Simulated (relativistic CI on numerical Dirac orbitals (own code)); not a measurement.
# Level scheme of Db XXXIX

These numbers are calculated, not measured: Dirac-Coulomb-Breit CI, separate exchange-only KLI orbitals for each configuration, model QED, unscaled Slater integrals (own radial code, finite nucleus).

Configurations in the expansion (outside the closed core [Kr] 4d10): 4f¹⁴5s²5p⁵, 4f¹⁴5s5p⁶, 4f¹⁴5s²5p⁴5d, 4f¹⁴5s²5p⁴5f, 4f¹⁴5s5p⁵5d, 4f¹⁴5s²5p⁴5g, 4f¹⁴5s5p⁵5f, 4f¹³5s²5p⁶, 4f¹⁴5s²5p³5d5f, 4f¹⁴5p⁶5d, 4f¹⁴5s²5p⁴6s, 4f¹⁴5s5p⁵5g, 4f¹⁴5s5p⁴5d², 4f¹⁴5s²5p⁴6p, 4f¹⁴5p⁶5f, 4f¹⁴5s²5p³5f6s, 4f¹⁴5p⁶6s, 4f¹⁴5s5p⁴5d6s, 4f¹⁴5s5p⁵6s, 4f¹⁴5s²5p⁴6d, 4f¹³5s²5p⁵5d, 4f¹⁴5s²5p³5f5g, 4f¹⁴5p⁶5g, 4f¹⁴5s5p⁴5d5g, 4f¹⁴5p⁵5d², 4f¹⁴5p⁴5d³, 4f¹⁴5p⁴5d²5f, 4f¹⁴5p⁴5d²5g, 4f¹⁴5s²5p³5d6s, 4f¹⁴5s²5p²5d²6s, 4f¹⁴5s²5p²5d5f6s, 4f¹⁴5s5p³5d²6s, 4f¹⁴5s²5p²5d5g6s, 4f¹⁴5s5p³5d5f6s, 4f¹⁴5s²5p³6s², 4f¹⁴5s²5p²5d6s², 4f¹⁴5s²5p²5f6s², 4f¹⁴5s5p³5d6s², 4f¹⁴5s²5p²5g6s², 4f¹⁴5s5p³5f6s². Double excitations out of closed p, d and f shells are left out; levels of such configurations are missing from the list, as are those of other unlisted configurations, and high levels can miss mixing partners. These lack a partner that the ground configuration has and come out too high: 4f¹³5s²5p⁶, 4f¹⁴5s²5p⁴6s, 4f¹⁴5s²5p⁴6p, 4f¹⁴5s²5p⁴6d, 4f¹³5s²5p⁵5d.

The lowest level is 4f¹⁴5s²5p⁵ ²P°3/2, with 100 % of that term; Hund's rules for 4f¹⁴5s²5p⁵ give ²P° with J = 3/2, in agreement.

```csv
No.,Configuration,Term,J,E (eV),%,Next component (%),Lifetime (s),jj configuration (%)
1,4f¹⁴5s²5p⁵,²P°,3/2,0.000,100,,,5p3/2^3 (100)
2,4f¹⁴5s²5p⁴5d,⁴D,3/2,138.775,34,33 ²D,1.71e-10,5p3/2^2 5d3/2 (99)
3,4f¹⁴5s²5p⁴5d,⁴D,5/2,141.250,37,23 ²F,1.12e-10,5p3/2^2 5d3/2 (96)
4,4f¹⁴5s²5p⁴5d,⁴P,1/2,141.512,49,28 ²P,1.63e-11,5p3/2^2 5d3/2 (98)
5,4f¹⁴5s²5p⁴5d,²F,7/2,142.797,36,29 ⁴F,7.56e-03,5p3/2^2 5d3/2 (99)
6,4f¹⁴5s²5p⁴5d,²D,3/2,150.082,66,18 ⁴F,2.10e-10,5p3/2^2 5d3/2 (98)
7,4f¹⁴5s²5p⁵,²P°,1/2,167.154,100,,1.76e-08,5p1/2 5p3/2^4 (100)
8,4f¹⁴5s²5p⁴5d,²F,7/2,168.160,49,41 ⁴D,7.64e-06,5p3/2^2 5d5/2 (99)
9,4f¹⁴5s²5p⁴5d,⁴F,9/2,169.088,68,32 ²G,9.37e-06,5p3/2^2 5d5/2 (100)
10,4f¹⁴5s²5p⁴5d,²P,1/2,172.264,57,23 ²S,3.97e-12,5p3/2^2 5d5/2 (97)
11,4f¹⁴5s²5p⁴5d,²D,5/2,179.531,54,22 ⁴P,1.57e-10,5p3/2^2 5d5/2 (99)
12,4f¹⁴5s²5p⁴5d,²P,3/2,184.529,41,33 ²D,9.62e-13,5p3/2^2 5d5/2 (97)
13,4f¹⁴5s²5p⁴5d,²D,5/2,187.890,59,16 ⁴D,6.84e-13,5p3/2^2 5d5/2 (95)
14,4f¹⁴5s5p⁶,²S,1/2,266.771,89,5 4f¹⁴5s²5p⁴5d ⁴P,5.10e-13,5s (89)
15,4f¹⁴5s²5p⁴5d,⁴D,1/2,302.012,81,15 ²P,2.36e-11,5p1/2 5p3/2^3 5d3/2 (98)
16,4f¹⁴5s²5p⁴5d,⁴F,3/2,305.929,33,33 ⁴D,8.85e-11,5p1/2 5p3/2^3 5d3/2 (97)
17,4f¹⁴5s²5p⁴5d,⁴F,5/2,308.735,49,37 ²F,9.54e-12,5p1/2 5p3/2^3 5d3/2 (99)
18,4f¹⁴5s²5p⁴5d,²G,7/2,309.743,59,25 ²F,3.13e-08,5p1/2 5p3/2^3 5d3/2 (99)
19,4f¹⁴5s²5p⁴5d,²D,5/2,321.892,47,27 ²F,2.02e-13,5p1/2 5p3/2^3 5d3/2 (98)
20,4f¹⁴5s²5p⁴5d,²S,1/2,322.186,35,29 ²P,1.49e-13,5p1/2 5p3/2^3 5d3/2 (91)
21,4f¹⁴5s²5p⁴5d,²P,3/2,322.337,42,26 ²D,2.09e-13,5p1/2 5p3/2^3 5d3/2 (96)
22,4f¹⁴5s²5p⁴5d,⁴D,7/2,333.114,45,38 ⁴F,2.08e-08,5p1/2 5p3/2^3 5d5/2 (99)
23,4f¹⁴5s²5p⁴5d,²P,3/2,335.980,50,19 ⁴P,4.50e-11,5p1/2 5p3/2^3 5d5/2 (99)
24,4f¹⁴5s²5p⁴5d,²F,5/2,337.488,47,20 ⁴P,1.09e-08,5p1/2 5p3/2^3 5d5/2 (99)
25,4f¹⁴5s²5p⁴5d,²G,9/2,337.895,67,32 ⁴F,3.13e-08,5p1/2 5p3/2^3 5d5/2 (99)
26,4f¹⁴5s²5p⁴5d,²D,5/2,339.852,52,30 ⁴P,1.03e-10,5p1/2 5p3/2^3 5d5/2 (99)
27,4f¹⁴5s²5p⁴5d,²F,7/2,342.898,74,14 ⁴F,2.87e-08,5p1/2 5p3/2^3 5d5/2 (99)
28,4f¹⁴5s²5p⁴5f,²F°,5/2,353.845,40,39 ⁴F°,1.16e-12,5p3/2^2 5f5/2 (96)
29,4f¹⁴5s²5p⁴5f,²D°,3/2,355.186,40,33 ⁴D°,1.14e-12,5p3/2^2 5f5/2 (94)
30,4f¹⁴5s²5p⁴5f,⁴F°,7/2,356.507,43,20 ²G°,1.01e-12,5p3/2^2 5f5/2 (83)
```

Energies count from the lowest computed level; ° marks odd parity; lifetimes are radiative, by E1, M1, E2, M2, E3 decay to levels of this space only. Filled j subshells are mostly left out of the jj labels.

The mean weight of the leading LS term, summed over parents, in these 30 levels is 55 %, and that of the leading jj configuration (from the same eigenvectors) 97 %, so jj coupling describes them better and the LS labels are nominal.

At this charge energies of transitions that change n are usually good to better than 1 %, and those within a shell (Δn = 0) to a few per cent.

LS names give the leading component of a level, which can be under half, so a name can repeat, a term be missing and a line seem to break the LS rules.

Cost: the run behind this needed 11 s of wall time on one thread of AMD EPYC 7B13 (Zen 3). The host was shared, so the time is rough.
